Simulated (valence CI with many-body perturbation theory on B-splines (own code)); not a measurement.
The numbers below are computed, except where a source is named.
From CI to CI+MBPT in Mt LXIX

Method: relativistic CI+MBPT: five valence electrons over a frozen Dirac-Fock core [Kr], radial functions for each j: 7 s, 7 p, 8 d, 6 f, 4 g, 1 h, with the one-electron correlation potential Σ1, the two-electron term Σ2, the three-electron term Σ3, Breit, model QED; selected CI, second order for the rest (own B-spline code, finite nucleus).

The last digits are not significant, and no measured levels were compared; by estimate large intervals hold to a few tenths of a per cent, small ones and those within an open d or f shell to about a per cent. The list stops below the first excitations out of the core. Only levels of the ground parity were solved; by the run's estimate the other parity begins above the list, which can be wrong where configurations are misplaced.

Each rung adds one term. CI alone is the Dirac-Coulomb CI over the frozen core; QED comes last and gives the full result, which names the levels. Energies are above (4d3/2^4 4d5/2) J=5/2 on the same rung, in cm⁻¹.

Levels are named by their leading jj configuration (3d3/2^4 stands for four electrons in 3d with j = 3/2), which in mixed levels can hold well under half, so a name can repeat and another be missing. Letters in brackets count levels of one name in rising energy.

```json
{"Level": "(4d3/2^3 4d5/2^2) J=5/2 [a]", "CI alone": "1035560", "+ Σ1": "1037900", "+ Σ2": "1042120", "+ Σ3": "1043020", "+ Breit": "1027240", "Full": "1029530"}
{"Level": "(4d3/2^3 4d5/2^2) J=7/2 [a]", "CI alone": "1100660", "+ Σ1": "1103020", "+ Σ2": "1104930", "+ Σ3": "1104870", "+ Breit": "1086860", "Full": "1089140"}
{"Level": "(4d3/2^3 4d5/2^2) J=3/2 [a]", "CI alone": "1107500", "+ Σ1": "1109850", "+ Σ2": "1113440", "+ Σ3": "1113010", "+ Breit": "1097860", "Full": "1100150"}
{"Level": "(4d3/2^3 4d5/2^2) J=11/2", "CI alone": "1118810", "+ Σ1": "1121180", "+ Σ2": "1121060", "+ Σ3": "1120880", "+ Breit": "1098040", "Full": "1100330"}
{"Level": "(4d3/2^3 4d5/2^2) J=9/2", "CI alone": "1145700", "+ Σ1": "1148080", "+ Σ2": "1148060", "+ Σ3": "1147630", "+ Breit": "1127560", "Full": "1129850"}
{"Level": "(4d3/2^3 4d5/2^2) J=5/2 [b]", "CI alone": "1165040", "+ Σ1": "1167410", "+ Σ2": "1168560", "+ Σ3": "1167830", "+ Breit": "1149980", "Full": "1152270"}
{"Level": "(4d3/2^3 4d5/2^2) J=7/2 [b]", "CI alone": "1187880", "+ Σ1": "1190250", "+ Σ2": "1190060", "+ Σ3": "1188640", "+ Breit": "1170350", "Full": "1172640"}
{"Level": "(4d3/2^3 4d5/2^2) J=1/2", "CI alone": "1192160", "+ Σ1": "1194550", "+ Σ2": "1195920", "+ Σ3": "1194750", "+ Breit": "1178960", "Full": "1181260"}
{"Level": "(4d3/2^3 4d5/2^2) J=3/2 [b]", "CI alone": "1289010", "+ Σ1": "1291390", "+ Σ2": "1294070", "+ Σ3": "1291690", "+ Breit": "1277060", "Full": "1279370"}
```

**Question.** How does the ionisation energy move along the ladder, and which term matters most?

**Answer.** CI alone 4922.0, + Σ1 4924.9, + Σ2 4929.2, + Σ3 4929.0, + Breit 4925.7, + QED 4925.7 eV. The largest step is Σ2, 4.2 eV. NIST lists 4920 ± 50 eV (theoretical).

The calculation behind this took 3.1 min (wall time) on one thread of Intel Xeon Platinum 8259CL (Skylake/Cascade Lake). The host was shared with other jobs, which can slow a run.
